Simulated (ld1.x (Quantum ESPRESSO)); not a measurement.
**Scattering properties, RRKJ potential for Es (Z = 99)**

ld1.x (Quantum ESPRESSO) 7.5 input, shortened:

```
&input
   title='Es', zed=99., rel=1, dft='REVPBE', iswitch=3,
   config='[Rn] 5f11 6d0 7s2 7p0'
 /
 &inputp
   pseudotype=2, tm=.false., rho0=0.005, lloc=0,
   nlcc=.true., new_core_ps=.true.
 /
4
6P  2  1   6.00   0.00  2.70  2.70  0.0
6D  3  2   0.00   0.00  3.65  3.65  0.0
5F  4  3  11.00   0.00  0.95  0.95  0.0
6S  1  0   2.00   0.00  1.50  1.50  0.0
 &test
   configts(1)='5f11 6s2 6p6 6d0 7s2 7p0'
 /
```

Occupied shells without a wave of their own: 7s. They enter only through the test configuration that unscreens the potential, and ld1.x also counts them in the model core charge.

The phase is arctan(r·u′/u) with u = r·R(r), unwrapped; energies in Ry, scanned from -6 to 5 Ry. A pole is an energy at which the radial function vanishes at the test radius. The pseudo phase is shifted by a multiple of π to meet the all-electron one at the reference energy, and phase errors are pseudo minus all-electron; the curves can meet again beyond the range given. Levels narrower than the energy grid can be missing from the lists of poles. n/a: not evaluated, since a narrow level or a reset projector energy made the automatic matching unsafe.

```
channel  radius (bohr)  reference energy (Ry)  poles, all-electron  poles, pseudo  unbroken range about the reference energy with phases within 0.05 rad  phase error 1 Ry above the reference energy (rad)
      s           3.95                  -4.27           0.42, 4.28     0.38, 4.03                                                             below -0.5                                             -0.000
      p           3.95                  -1.80          -1.78, 1.46    -1.78, 1.36                                                              below 0.0                                             -0.001
      d           3.95                  -0.04           0.31, 3.14     0.32, 3.39                                                              below 1.1                                             +0.021
      f           3.95                  -0.33                 2.15           2.16                                                                    n/a                                                n/a
```

ld1.x takes every shell without a wave as core, so the model core holds the 7s electrons as well and exchange and correlation see them twice. This cancels in the reference configuration, but the file is broken for other ones, and its errors say nothing about a proper core correction.

Phases in the s channel:

```
E (Ry)  all-electron  pseudo
 -6.00         1.463   1.463
 -5.74         1.460   1.460
 -5.48         1.458   1.458
 -5.22         1.454   1.454
 -4.96         1.451   1.451
 -4.70         1.447   1.447
 -4.44         1.443   1.443
 -4.18         1.441   1.441
 -3.92         1.435   1.435
 -3.66         1.429   1.429
 -3.40         1.422   1.422
 -3.14         1.415   1.415
 -2.88         1.407   1.407
 -2.62         1.397   1.397
 -2.36         1.385   1.384
 -2.10         1.369   1.369
 -1.84         1.350   1.350
 -1.58         1.323   1.323
 -1.32         1.284   1.284
 -1.06         1.220   1.218
 -0.80         1.089   1.085
 -0.54         0.694   0.667
 -0.28        -0.670  -0.737
 -0.02        -1.319  -1.342
  0.24        -1.502  -1.516
  0.50        -1.593  -1.606
  0.76        -1.658  -1.672
  1.02        -1.719  -1.738
  1.28        -1.793  -1.823
  1.54        -1.908  -1.971
  1.80        -2.157  -2.349
  2.06        -2.942  -3.473
  2.32        -4.008  -4.214
  2.58        -4.363  -4.443
  2.84        -4.501  -4.545
  3.10        -4.574  -4.604
  3.36        -4.620  -4.644
  3.62        -4.654  -4.674
  3.88        -4.680  -4.699
  4.14        -4.702  -4.721
  4.40        -4.721  -4.742
  4.66        -4.740  -4.764
  4.92        -4.759  -4.787
```

The run behind this took 2.1 s on one thread (processor not recorded).
